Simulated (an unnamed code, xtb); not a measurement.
One start, two levels: Al2(mu-H)2(OH)4 (started with lopsided hydride bridges, each H drawn bonded to its nearer Al only: bonds 1 Al–Al, 2 Al–H, 4 Al–O, 4 H–O), torsions set: O4-Al1-Al2-O9 = 0 deg.

```xyz
12

Al     0.0158     0.9077    -0.8906
Al    -0.0082    -0.8898     0.9157
H     -1.2213    -0.0093     0.2135
O      0.3317     2.4301    -0.3818
H      0.5018     3.2870    -0.0218
O     -0.5759     0.4399    -2.3431
H     -0.8744     0.0522    -3.1495
H      1.1731    -0.1491    -0.3641
O      0.2930    -0.3884     2.4433
H      0.4491     0.0241     3.2784
O     -0.0227    -2.4280     0.3571
H     -0.0616    -3.2759    -0.0574
```
Charge 0, spin multiplicity 1.

With GFN2-xTB as run in xtb the first stationary point (minimum) lies 1.27 kcal/mol below the start; the bridges grow more lopsided, leaving each hydride bonded to one Al only; point group C2h.

Task: What does PBE0/def2-TZVP, restricted as run in the unnamed code give from the same start?

Result: A different structure from GFN2-xTB's: the first stationary point (minimum) lies 14.6 kcal/mol below the start; the two hydride bridges become symmetric (Al1–H3 and Al2–H8 shorten), giving the doubly bridged Al2(mu-H)2(OH)4; point group D2.
Bond lengths (Å): Al1–Al2 2.574, Al1–H3 1.742, Al1–O4 1.687, Al1–O6 1.687, Al1–H8 1.742, Al2–H3 1.742, Al2–H8 1.742, Al2–O9 1.687, Al2–O11 1.687, O4–H5 0.954, O6–H7 0.954, O9–H10 0.954, O11–H12 0.954; angles (°): Al2–Al1–H3 42.4, Al2–Al1–O4 119.5, Al2–Al1–O6 119.7, Al2–Al1–H8 42.4, H3–Al1–O4 109.6, H3–Al1–O6 113.2, H3–Al1–H8 84.7, O4–Al1–O6 120.9, O4–Al1–H8 113.1, O6–Al1–H8 109.6, Al1–Al2–H3 42.4, Al1–Al2–H8 42.4, Al1–Al2–O9 119.5, Al1–Al2–O11 119.7 (the first ones only). PBE0: Another start of this set ends 18.9 kcal/mol lower at this level (bonds 1 Al–Al, 3 Al–H, 5 Al–O, 4 H–O; C1). Bonds are judged by distance (1.2 times the sum of covalent radii, 1.32 for bridging hydrogen, 1.5 where pieces are held stiffly; atoms across a flat four-ring of two O, N, S or halogen bridges, and doubly bridged s-block atoms, are not joined).
